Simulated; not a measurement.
Someone proposes this structure and relaxes it. [C3H9OSi]+ (intended: bonds 9 C–H, 1 C–O, 2 C–Si, 1 O–Si), torsions set: C1-O2-Si3-C4 = 0 deg, C4-Si3-C5-H12 = 90 deg.

```xyz
14

C      2.2660    -0.6532     0.2473
O      1.1378     0.1986     0.2640
Si    -0.4062     0.3545     0.0265
C     -1.0819    -1.3017    -0.5220
C     -1.3359     1.9686     0.2485
H      2.0313    -1.6318    -0.1690
H      2.6225    -0.7641     1.2705
H      3.0364    -0.1698    -0.3562
H     -2.0401    -1.5208    -0.0520
H     -1.2481    -1.3251    -1.5984
H     -0.3902    -2.1084    -0.2758
H     -1.7211     2.0629     1.2645
H     -2.1833     2.0606    -0.4341
H     -0.6868     2.8299     0.0863
```
Charge +1, spin multiplicity 1.

### Question
Describe the outcome of relaxing it with PBE0/def2-TZVP, restricted.

### Answer
After 27 energy evaluations the energy has fallen by 5.78 kcal/mol and the intended bonds are there. The end point (C1): minimum. The set torsions now read -1, 70°.

Final geometry:
```xyz
14

C      2.2940    -0.5583     0.2291
O      1.1802     0.3457     0.2663
Si    -0.3690     0.2757     0.0145
C     -1.1673    -1.2828    -0.4911
C     -1.2572     1.8429     0.2490
H      1.9775    -1.5631    -0.0513
H      2.7440    -0.5653     1.2199
H      3.0061    -0.1708    -0.4968
H     -2.1821    -1.3348    -0.0870
H     -1.2500    -1.3007    -1.5853
H     -0.6010    -2.1616    -0.1777
H     -1.8944     1.7678     1.1381
H     -1.9173     2.0313    -0.6036
H     -0.5630     2.6743     0.3760
```

Bonds are judged by distance (1.2 times the sum of covalent radii, 1.32 for bridging hydrogen, 1.5 where pieces are held stiffly; atoms across a flat four-ring of two O, N, S or halogen bridges, and doubly bridged s-block atoms, are not joined).

The first relaxation and Hessian took around 20 core-minutes (rough).
